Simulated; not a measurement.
A set of 12 reactions (ligand exchange), with CCSD(T)/CBS values in kJ/mol:

```csv
reaction,ΔE
`C[SiH2][SiH]([AlH2])Cl` + `O[SiH](O)[SiH3]` → `O[SiH]([SiH3])[O][AlH2]` + `C[SiH2][SiH2]Cl`,-158.0
`C=CC[O][AlH2]` + `N=CO` → `N=C[O][AlH2]` + `C=CCO`,15.2
`O=C=[N][Sn]([F])([F])[F]` + CH₃SH → `C[S][Sn]([F])([F])[F]` + `N=C=O`,-36.2
`[OH][GeH2][CH2]Cl` + HI → `[OH][GeH2][I]` + `CCl`,-102.5
`[SiH3]OCS[SiH3]` + `O[SiH2]F` → `F[SiH2]O[SiH3]` + `[SiH3]OCS`,-46.6
`B[SiH]([SiH3])Cl` + `CBS` → `BSBC` + `[SiH3][SiH2]Cl`,-87.6
`[CH3][AlH][O][SiH2][SiH3]` + `BN[SiH2]Cl` → `BN([SiH2][SiH3])[SiH2]Cl` + `[CH3][AlH][OH]`,61.9
`C=[CH][AlH][Cl]` + `CNC` → `C[N](C)[AlH][Cl]` + `C=C`,-87.2
`[SiH3][BH][AlH][SiH3]` + `C=N` → `C=NB[SiH3]` + `[AlH2][SiH3]`,-140.0
`O[SiH2][AlH2]` + `OCS` → `[AlH2][O]CS` + `O[SiH3]`,-175.2
`[AlH2][CH2]C[TeH]` + `O=CN[SiH3]` → `O=C[N]([AlH2])[SiH3]` + `CC[TeH]`,-105.0
`O[SiH](O)[AlH2]` + `O[SiH](S)Cl` → `O[SiH](O)S[SiH](O)Cl` + `[AlH3]`,-102.3
```

Computed with an electronic-structure code on PBE0-D4/def2-TZVP structures; ΔE is electronic, products minus reactants. CBS: MP2 limit from def2 TZ/QZ plus the TZ coupled-cluster correction, frozen cores. This one scheme is used for every species. Functionals use def2-TZVPP. Elements past krypton have def2 core potentials. For Ge, I, Sn, Te outer-core shells are correlated without core-valence functions, which leaves a few kJ/mol of doubt a bond. Scalar relativity is left out up to krypton. One conformer a species, not always the lowest. Close contacts that the SMILES don't draw, and that count in the energies: S···Al 2.54 Å in `[AlH2][O]CS`.

(1) Give the mean, mean absolute and largest difference (level minus CCSD(T)/CBS, kJ/mol) for: ωB97X-V, ωB97M-V, PBE, r2SCAN, PBE0, HF/def2-TZVPP, SCS-MP2/def2-TZVPP, CCSD(T)/def2-TZVPP, HF/def2-QZVPP, MP2/def2-QZVPP, SCS-MP2/def2-QZVPP, HF/CBS(def2), MP2/CBS(def2), CCSD/CBS(def2). (Estimate.)

The largest T1 diagnostic in the set is 0.018, for `N=C=O` (customary mark 0.02).

CCSD(T)/CBS is a level of theory with its own doubt, and the functionals carry their triple-zeta basis error, so these figures describe this set and don't rank the functionals.

Answers

(1) The calculation gave: 
| level | mean | mean absolute | largest |
| --- | --- | --- | --- |
| ωB97X-V | 1.4 | 2.1 | 3.3 |
| ωB97M-V | -1.4 | 3.1 | -8.4 |
| PBE | 5.9 | 11.9 | 25.3 |
| r2SCAN | -1.1 | 5.5 | -15.8 |
| PBE0 | 4.6 | 8.5 | 17.9 |
| HF/def2-TZVPP | -0.4 | 11.6 | -26.3 |
| SCS-MP2/def2-TZVPP | -3.1 | 5.2 | -12.4 |
| CCSD(T)/def2-TZVPP | 0.8 | 2.1 | 6.9 |
| HF/def2-QZVPP | -1.0 | 12.3 | -29.1 |
| MP2/def2-QZVPP | -5.1 | 5.7 | -12.9 |
| SCS-MP2/def2-QZVPP | -3.7 | 5.2 | -12.7 |
| HF/CBS(def2) | -1.1 | 12.4 | -29.5 |
| MP2/CBS(def2) | -5.3 | 6.0 | -12.7 |
| CCSD/CBS(def2) | 0.6 | 2.3 | -4.8 |

Wall-clock times of runs on species here (2 to 15 atoms): PBE0-D4/def2-TZVPP single point (48 runs), 0.35 to 13 s each on 2 to 4 threads, plus one NVIDIA H100 GPU for 2 of the runs; wB97M-V/def2-TZVPP single point (48 runs), 1.1 to 33 s each on 2 to 4 threads, plus one NVIDIA H100 GPU for 2 of the runs; CCSD(T)/def2-QZVPP single point (11 runs), 2.6 s to 9.2 min each on 2 to 4 threads, plus one NVIDIA H100 GPU for 4 of the runs; PBE0-D4/def2-TZVP vibrational analysis (41 runs), 3.6 s to 7.8 min each on 2 to 4 threads, plus one NVIDIA H100 GPU for one of the runs. They ran on various AMD EPYC, Arm Neoverse and Intel Xeon processors (where recorded). Some hosts and some GPUs were shared, so the times are rough. The program was a development build.
